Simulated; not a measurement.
Total energies of C24H48O18Sn6 (started as a model of: [RSn(O)(O2CR')]6, R = Et, R' = Me) from the program at PBE0-D4/def2-SVP, gas phase (1 Eh = 27.2114 eV = 2625.5 kJ/mol). The reference geometry is relaxed at PBE-D4/def2-SVP.

| state | geometry | energy (Eh) |
| --- | --- | --- |
| charge 0 singlet | reference | -3579.89472 |
| charge 1 doublet | reference | -3579.59836 |
| charge -1 doublet | reference | -3579.90261 |
| free Sn atom (triplet) | – | -214.25429 |
| free O atom (triplet) | – | -74.92490 |
| free C atom (triplet) | – | -37.76066 |
| free H atom (doublet) | – | -0.50029 |

In the def2 sets Sn takes a core potential; there is no spin–orbit coupling. Single mean-field runs in def2-SVP are fitted with def2-universal-jkfit.

**Question.** Work out the vertical ionisation energy to the doublet.

**Answer.** E(charge 1 doublet) − E(charge 0 singlet) = -3579.59836 − (-3579.89472) = 0.29636 Eh = 8.06 eV. For comparison, −ε of the highest occupied level is 7.02 eV at this level, 1.04 eV less.

**Question.** Work out the vertical electron affinity, to the doublet.

**Answer.** E(charge 0 singlet) − E(charge -1 doublet) = -3579.89472 − (-3579.90261) = 0.00789 Eh = 0.21 eV. The basis lacks diffuse functions, which makes affinities too small.

**Question.** Give the fundamental gap IE − EA, the Mulliken electronegativity (IE + EA)/2 and the hardness (IE − EA)/2.

**Answer.** From the values in Eh: IE − EA = 0.29636 − 0.00789 = 0.28847 Eh = 7.85 eV; (IE + EA)/2 = 4.14 eV; (IE − EA)/2 = 3.92 eV. The HOMO–LUMO gap of the same run is 5.86 eV, 1.99 eV smaller than the fundamental gap.

**Question.** What is the binding energy per atom against free atoms?

**Answer.** Atoms: 6 × (-214.25429) + 18 × (-74.92490) + 24 × (-37.76066) + 48 × (-0.50029) = -3564.44370 Eh. Binding: -3564.44370 − (-3579.89472) = 15.45102 Eh = 420.44 eV, or 4.38 eV for each of 96 atoms (no zero-point energy, no counterpoise term).

At PBE0-D4/def2-SVP the highest occupied level of the charge -1 doublet lies above zero (up to 0.83 eV). By energy differences its removal costs 0.21 eV (vertical, to the charge 0 singlet, at PBE0-D4/def2-SVP); self-interaction error and the lack of diffuse functions both raise the level.

Time and hardware: 3 timed runs behind this (PBE0-D4/def2-SVP single point; inputs of 96 atoms) took 7 to 27 s of wall time each, on one NVIDIA H100 GPU, with 11 threads of AMD EPYC 7R13. Launch command: `dft run in.yaml --threads 11 --pin off --events-out ev --progress --plain --max-ram 110592MiB --backend cuda --devices 0, --max-vram 75GiB`. The hosts were shared, and the program was a development build.
